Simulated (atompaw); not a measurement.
## californium (Cf): PAW (atompaw) pseudisation with PBE, scalar-relativistic reference atom.

* Element: californium (Cf)
* Generator: atompaw 4.2.0.5
* Type: PAW
* Functional: PBE
* Relativity: scalar-relativistic
* Frozen core: [Xe] 4f14 5d10
* Valence charge: 20
* Reference configuration: 5f10 6s2 6p6 6d0.5 7s1.5 7p0
* Partial waves: 6s (bound); 7s (bound); 6p (bound); 7p (bound, empty); 6d (bound); 6d channel at 2.65 Ry; 5f (bound); 5f channel at 0.3 Ry
* Local potential: ultrasoft scheme with l = 4 at 0.5 Ry, radius 2.70 bohr
* Core correction: smooth core density matched at 2.95 bohr
* Augmentation charge: besselshape compensation charge, radius 2.30 bohr; PAW radius 3.00 bohr; waves and projectors: bloechl

All-electron outer shells of the reference configuration (PBE, scalar-relativistic, ld1.x):

```json
{"shell": "5p", "level (eV)": "-262.13", "outermost node (bohr)": "0.37", "outermost maximum (bohr)": "0.63"}
{"shell": "5d", "level (eV)": "-126.36", "outermost node (bohr)": "0.39", "outermost maximum (bohr)": "0.71"}
{"shell": "6s", "level (eV)": "-56.19", "outermost node (bohr)": "0.69", "outermost maximum (bohr)": "1.18"}
{"shell": "6p", "level (eV)": "-24.06", "outermost node (bohr)": "0.79", "outermost maximum (bohr)": "1.44"}
{"shell": "7s", "level (eV)": "-3.99", "outermost node (bohr)": "1.56", "outermost maximum (bohr)": "3.29"}
{"shell": "5f", "level (eV)": "-3.98", "outermost node (bohr)": "0.38", "outermost maximum (bohr)": "0.87"}
{"shell": "7p", "level (eV)": "-0.94", "outermost node (bohr)": "2.06", "outermost maximum (bohr)": "5.16"}
{"shell": "6d", "level (eV)": "-0.78", "outermost node (bohr)": "0.95", "outermost maximum (bohr)": "2.44"}
```

(1) Estimate the cutoffs (Ry, on a coarse ladder) from which the occupation-weighted sum of valence levels, in a spherical-Bessel basis at the reference potential, stays within 10 and 1 mRy of its value at 400 Ry.

(2) What does a ghost test show?

(3) Is the overlap operator S = 1 + Σ q|β⟩⟨β| positive definite (Bessel basis up to 400 Ry)?

(4) Which valence shell sets the plane-wave cutoff?

Results:

(1) 30 Ry and 40 Ry.

(2) No extra level below or beside the all-electron valence levels (s, p, d, f tested).

(3) Yes: its lowest eigenvalue is 0.46 (s channel).

(4) 5f: its level needs 30 Ry to come within 1 mRy, against 18 Ry for 6s.

The atompaw run behind this took 95 s of wall time on one thread (processor not recorded).
